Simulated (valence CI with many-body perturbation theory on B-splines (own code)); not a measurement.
## Hs¹⁰²⁺: calculated level list

Computed by valence CI with perturbative core correlation (CI+MBPT): four valence electrons over a frozen Dirac-Fock core [He], radial functions for each j: 11 s, 11 p, 10 d, 8 f, 5 g, 2 h, with the one-electron correlation potential Σ1 (screened to all orders), the two-electron term Σ2, the three-electron term Σ3, Breit, model QED; selected single and double excitations, second order for the rest, scaled by the run's own slope (own B-spline code, finite nucleus).

The last digits are not significant, and no measured levels were compared; by estimate large intervals hold to a few tenths of a per cent, small ones and those within an open d or f shell to about a per cent. Among the levels kept, up to 1400 cm⁻¹ of a level comes from second order outside the variational space, and about a tenth of that is noise between levels of different J, which matters for small intervals.

Levels 46 to 90 of 160, with energies above the lowest level, (2s^2 2p1/2^2) J=0. "Leading %" is the weight of the configuration and term that name the level; weights of strongly mixed levels are sums over their largest components and can fall short. In the jj column 3d3/2^4 stands for four electrons in 3d with j = 3/2.

| No. | Configuration | Term | J | E (× 10³ cm⁻¹) | Leading % | Second component | Leading jj | g |
| --- | --- | --- | --- | --- | --- | --- | --- | --- |
| 46 | 2s2.2p.3p | 3D | 2 | 297500 | 48 | 32 % 2s2.2p.3p 1D | 2s^2 2p3/2 3p1/2 (97 %) | 1.096 |
| 47 | 2s2.2p.3p | 3P | 1 | 297510 | 49 | 28 % 2s2.2p.3p 3S | 2s^2 2p3/2 3p1/2 (97 %) | 1.410 |
| 48 | 2s.2p2.3s | 5P | 2 | 298840 | 83 | 8 % 2s.2p2.3s 3P | 2s 2p1/2 2p3/2 3s (99 %) | 1.673 |
| 49 | 2s.2p2.3s | 3D | 3 | 299120 | 66 | 34 % 2s.2p2.3s 5P | 2s 2p1/2 2p3/2 3s (100 %) | 1.357 |
| 50 | 2s.2p2.3s | 3P | 1 | 299260 | 47 | 18 % 2s.2p2.3s 5P | 2s 2p1/2 2p3/2 3s (77 %) | 1.599 |
| 51 | 2s.2p2.4s | 5P | 1 | 299360 | 30 | 26 % 2s.2p2.4s 3S | 2s 2p1/2^2 4s (78 %) | 1.833 |
| 52 | 2s.2p2.4s | 3P | 0 | 299520 | 67 | 33 % 2s.2p2.4s 1S | 2s 2p1/2^2 4s (100 %) |  |
| 53 | 2s.2p2.3s | 3D | 2 | 299560 | 38 | 37 % 2s.2p2.3s 3P | 2s 2p1/2 2p3/2 3s (99 %) | 1.145 |
| 54 | 2s.2p2.4p | 3P° | 0 | 299850 | 55 | 38 % 2s.2p2.4p 5D° | 2s 2p1/2^2 4p1/2 (100 %) |  |
| 55 | 2s.2p2.4p | 3P° | 1 | 299860 | 33 | 19 % 2s.2p2.4p 5D° | 2s 2p1/2^2 4p1/2 (100 %) | 1.267 |
| 56 | 2s.2p2.3p | 5P° | 1 | 300120 | 39 | 30 % 2s.2p2.3p 5D° | 2s 2p1/2 2p3/2 3p1/2 (100 %) | 1.806 |
| 57 | 2s.2p2.3p | 5D° | 2 | 300190 | 43 | 26 % 2s.2p2.3p 3D° | 2s 2p1/2 2p3/2 3p1/2 (100 %) | 1.267 |
| 58 | 2s.2p2.3p | 3D° | 3 | 300370 | 32 | 29 % 2s.2p2.3p 3F° | 2s 2p1/2 2p3/2 3p1/2 (100 %) | 1.134 |
| 59 | 2s.2p2.3s | 3D | 1 | 300410 | 50 | 43 % 2s.2p2.3s 1P | 2s 2p1/2 2p3/2 3s (100 %) | 0.736 |
| 60 | 2s.2p2.3s | 3P | 0 | 300440 | 100 |  | 2s 2p1/2 2p3/2 3s (100 %) |  |
| 61 | 2s.2p2.3s | 1D | 2 | 300580 | 42 | 35 % 2s.2p2.3s 3P | 2s 2p1/2 2p3/2 3s (99 %) | 1.144 |
| 62 | 2s.2p2.3s | 3P | 1 | 300620 | 76 | 14 % 2s.2p2.3s 5P | 2s 2p1/2 2p3/2 3s (100 %) | 1.521 |
| 63 | 2s.2p2.3p | 3P° | 2 | 301210 | 44 | 15 % 2s.2p2.3p 1D° | 2s 2p1/2 2p3/2 3p1/2 (99 %) | 1.370 |
| 64 | 2s.2p2.3p | 3F° | 2 | 301550 | 42 | 21 % 2s.2p2.3p 1D° | 2s 2p1/2 2p3/2 3p1/2 (100 %) | 0.884 |
| 65 | 2s.2p2.3p | 3D° | 1 | 301560 | 58 | 16 % 2s.2p2.3p 3P° | 2s 2p1/2 2p3/2 3p1/2 (100 %) | 0.850 |
| 66 | 2s.2p2.3p | 3P° | 0 | 301580 | 50 | 28 % 2s.2p2.3p 5D° | 2s 2p1/2 2p3/2 3p1/2 (100 %) |  |
| 67 | 2s.2p2.3p | 1P° | 1 | 302470 | 29 | 19 % 2s.2p2.3p 3D° | 2s 2p1/2 2p3/2 3p1/2 (99 %) | 1.096 |
| 68 | 2s2.2p.4p | 3P | 1 | 304760 | 50 | 30 % 2s2.2p.4p 3S | 2s^2 2p1/2 4p3/2 (100 %) | 1.509 |
| 69 | 2s2.2p.4p | 3D | 2 | 304780 | 50 | 33 % 2s2.2p.4p 1D | 2s^2 2p1/2 4p3/2 (100 %) | 1.120 |
| 70 | 2p3.3s | 3P° | 2 | 304820 | 49 | 22 % 2p3.3s 5S° | 2p1/2^2 2p3/2 3s (99 %) | 1.430 |
| 71 | 2p3.3s | 1P° | 1 | 304950 | 33 | 27 % 2p3.3s 3D° | 2p1/2^2 2p3/2 3s (98 %) | 1.082 |
| 72 | 2s2.2p.4d | 3F° | 2 | 305090 | 75 | 20 % 2s2.2p.4d 1D° | 2s^2 2p1/2 4d3/2 (100 %) | 0.719 |
| 73 | 2s2.2p.4d | 3D° | 1 | 305180 | 50 | 33 % 2s2.2p.4d 1P° | 2s^2 2p1/2 4d3/2 (100 %) | 0.840 |
| 74 | 2p3.3p | 3D | 2 | 305960 | 26 | 20 % 2p3.3p 3F | 2p1/2^2 2p3/2 3p1/2 (99 %) | 1.097 |
| 75 | 2p3.3p | 3P | 1 | 305980 | 33 | 19 % 2p3.3p 5P | 2p1/2^2 2p3/2 3p1/2 (99 %) | 1.415 |
| 76 | 2s2.2p.4d | 3P° | 2 | 307110 | 48 | 36 % 2s2.2p.4d 3D° | 2s^2 2p1/2 4d5/2 (100 %) | 1.290 |
| 77 | 2s2.2p.4d | 3F° | 3 | 307110 | 44 | 33 % 2s2.2p.4d 1F° | 2s^2 2p1/2 4d5/2 (100 %) | 1.075 |
| 78 | 2s2.2p.4f | 3G | 3 | 307250 | 74 | 19 % 2s2.2p.4f 1F | 2s^2 2p1/2 4f5/2 (100 %) | 0.788 |
| 79 | 2s2.2p.4f | 3F | 2 | 307260 | 44 | 33 % 2s2.2p.4f 1D | 2s^2 2p1/2 4f5/2 (100 %) | 0.888 |
| 80 | 2s2.2p.4f | 3G | 4 | 308150 | 42 | 33 % 2s2.2p.4f 1G | 2s^2 2p1/2 4f7/2 (100 %) | 1.052 |
| 81 | 2s2.2p.4f | 3D | 3 | 308160 | 54 | 30 % 2s2.2p.4f 3F | 2s^2 2p1/2 4f7/2 (100 %) | 1.199 |
| 82 | 2p4 | 3P | 0 | 308490 | 66 | 34 % 2p4 1S | 2p3/2^4 (100 %) |  |
| 83 | 2s.2p2.4p | 3P° | 2 | 308960 | 38 | 17 % 2s.2p2.4p 5P° | 2s 2p1/2^2 4p3/2 (100 %) | 1.460 |
| 84 | 2s.2p2.4p | 3D° | 1 | 309000 | 28 | 22 % 2s.2p2.4p 1P° | 2s 2p1/2^2 4p3/2 (100 %) | 1.168 |
| 85 | 2s.2p2.4d | 3D | 1 | 309290 | 49 | 32 % 2s.2p2.4d 5F | 2s 2p1/2^2 4d3/2 (100 %) | 0.500 |
| 86 | 2s.2p2.4d | 3D | 2 | 309290 | 30 | 16 % 2s.2p2.4d 3F | 2s 2p1/2^2 4d3/2 (100 %) | 1.062 |
| 87 | 2s.2p2.4d | 3D | 3 | 311260 | 40 | 15 % 2s.2p2.4d 5D | 2s 2p1/2^2 4d5/2 (100 %) | 1.301 |
| 88 | 2s.2p2.4d | 3D | 2 | 311340 | 27 | 23 % 2s.2p2.4d 3F | 2s 2p1/2^2 4d5/2 (100 %) | 1.060 |
| 89 | 2s.2p2.4f | 3F° | 3 | 311400 | 29 | 16 % 2s.2p2.4f 3G° | 2s 2p1/2^2 4f5/2 (100 %) | 1.015 |
| 90 | 2s.2p2.4f | 3F° | 2 | 311420 | 48 | 29 % 2s.2p2.4f 5G° | 2s 2p1/2^2 4f5/2 (100 %) | 0.662 |

Cost: a run of the calculation behind this took 1.7 min of wall time on one thread of Arm Neoverse V2. The host was shared with other jobs.
